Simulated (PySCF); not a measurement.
Magnetic shielding above rings: a mixed set.

Definitions: NICS(0) = −σiso at the ring centroid; NICS(1) = −σiso and NICS(1)zz = −σzz at ±1 Å along the ring normal z. Level: GIAO PBE0/pcSseg-1 (PySCF, non-relativistic, gas phase) on the GFN2-xTB geometries, one conformer each. Atom numbers follow the mapped SMILES.

Question: Order these rings by mean NICS(1)zz, lowest (most negative) first (ppm).
A. ring N3–N4–C5–C6–N8 in `[CH2:1]=[CH:2][n:3]1[n:4][cH:5][c:6]([F:7])[n:8]1`
B. ring C5–N6–C7–C8–N9–N10 in `[CH3:1][C:2]([CH3:3])([CH3:4])[c:5]1[n:6][cH:7][cH:8][n:9][n:10]1`
C. ring C1–C2–N3–N4–N10 in `[cH:1]1[cH:2][n:3][n:4]([CH:5]2[CH2:6][CH2:7][CH2:8][CH2:9]2)[n:10]1`
D. ring P2–C3–C4–C5–C7 in `[CH3:1][P@H+:2]1[CH2:3][CH2:4][C:5]([F:6])=[C:7]1[F:8]` (charge +1)
E. ring C3–C4–C5 in `[CH2:1]=[CH:2][C:3]1=[CH:4][C@H:5]1[O:6][CH3:7]`
F. ring C2–O3–C4–C6–O8–C9 in `[CH3:1][C@@H:2]1[O:3][C:4](=[O:5])[C:6](=[O:7])[O:8][C@H:9]1[C:10]([F:11])([F:12])[F:13]`

Answer: C (-34.1), A (-28.3), B (-26.4), E (-17.1), D (-1.3), F (1.2).

| SMILES | ring | NICS(0) | NICS(1) | NICS(1)zz | HOMA | rms pucker (Å) | ring atoms with four or more neighbours |
| --- | --- | --- | --- | --- | --- | --- | --- |
| c1cnn(C2CCCC2)n1 | 5-membered ring with 3 N; formal bonds all aromatic | -13.9 | -13.7 | -34.1 | 0.99 | 0.00 | 0 |
| C=Cn1ncc(F)n1 | 5-membered ring with 3 N; formal bonds all aromatic | -12.8 | -11.9 | -28.3 | 0.98 | 0.00 | 0 |
| CC(C)(C)c1nccnn1 | 6-membered ring with 3 N; formal bonds all aromatic | -3.7 | -11.1 | -26.4 | 0.99 | 0.01 | 0 |
| C=CC1=C[C@H]1OC | 3-membered carbocycle; formal bonds 1 double, 2 single | -28.9 | -9.0 | -17.1 | – | 0.00 | 1 |
| C[P@H+]1CCC(F)=C1F | 5-membered ring with P; formal bonds 1 double, 4 single | -8.2 | -3.9 | -1.3 | – | 0.06 | 3 |
| C[C@@H]1OC(=O)C(=O)O[C@H]1C(F)(F)F | 6-membered ring with 2 O; formal bonds all single | -1.2 | -2.0 | 1.2 | – | 0.24 | 2 |

NICS(0) gives another order. The isotropic NICS(1) gives the same order. HOMA uses Krygowski's 1993 parameters; it is left out where a ring has a four-coordinate atom, a triple bond, no multiple bond or a kind of bond without parameters. NICS(1) and NICS(1)zz are means over the two faces.

Run times: 6 timed runs behind this (PBE0/pcSseg-1 NMR shielding; inputs of 12 to 21 atoms) took 35 s to 3 min of wall time each (median 60 s), on one thread of various Arm Neoverse and Intel Xeon processors (where recorded). Some hosts were shared, so the times are rough.
